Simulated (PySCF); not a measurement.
**Finite-field polarisability of Cu⁺ (copper, charge +1)**

[Ar] 3d10, closed-shell 1S. All numbers are calculated (PySCF 2.14, no relativity, point nucleus, in dyall-av2z). Frozen: [Ar]. Energy changes in a uniform field (μhartree):

```csv
axis,F (au),HF,MP2,CCSD,CCSD(T)
x,0.0064,-99.047,-136.748,-122.096,-130.188
x,0.0128,-396.485,-547.764,-489.072,-521.584
```

Task: Derive α along x at CCSD(T) from the two fields.

Result: With ΔE = −αF²/2 − γF⁴/24, α = −(16 ΔE(F) − ΔE(2F))/(6F²) = 6.353 bohr³.

Task: And the mean polarisability at each level?

Result: HF 4.835, MP2 6.674, CCSD 5.959, CCSD(T) 6.353 bohr³.

A double-zeta set is small for polarisabilities.
